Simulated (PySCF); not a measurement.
From a computed spectrum to the compound

A species of 7 atoms with charge 0 has these harmonic modes (PBE0, small Gaussian bases with core potentials, PySCF 2.14.0):

```csv
cm⁻¹,km/mol,symmetry
38,56.7,a2''
58,9.7,e'
58,9.7,e'
121,0.0,e''
121,0.0,e''
125,16.7,a2''
128,0.0,a2'
186,1.6,e'
186,1.6,e'
414,0.0,a1'
463,236.3,e'
463,236.3,e'
2131,774.2,e'
2131,774.2,e'
2154,0.0,a1'
```

**Question.** Which species is it, and in which structure?

**Answer.** Y(NC)3 (singlet):
```xyz
7

Y     0.0000    0.0000    0.0000
N     2.1743    0.0000    0.0000
C     3.3611    0.0000    0.0000
N    -1.0871    1.8830    0.0000
C    -1.6806    2.9108    0.0000
N    -1.0871   -1.8830    0.0000
C    -1.6806   -2.9108    0.0000
```
Ideal gas at 298.15 K and 1 bar: S = 421.0 J/(mol K), Cp = 123.2 J/(mol K), H − H(0 K) = 28.9 kJ/mol (rigid rotor, harmonic modes, spin degeneracy alone; the modes under 60 cm⁻¹ make these uncertain). 
 The answer isn't unique; the calculation gave this one.

Timing: the PySCF run behind this (7 atoms in its input) needed 34 s (wall time) on 2 threads of Arm Neoverse V1. The host was shared with other jobs, which can slow a run.
